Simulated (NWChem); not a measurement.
|  | SMILES | formula | geometry optimised at |
|---|---|---|---|
| A | C(#CC(F)F)C | C4H4F2 | PBE-D3(BJ)/def2-SVP |
| B | [NH3]->[Au][Br] | AuNH3Br | PBE0/def2-SVP |
| C | [NH3]->[CuH] | CuNH4 | B3LYP/6-31G* (spherical d) |
| D | [I][Pb][SiH3] | PbSiH3I, singlet | PBE-D3(BJ)/def2-SVP |

Q: Rank by vertical ionisation energy (ΔSCF), lowest first, as NWChem gives it at LRC-wPBEh/def2-SVP; def2 core potentials past Kr.

A: C (7.83 eV), D (8.30 eV), B (8.85 eV), A (10.54 eV)
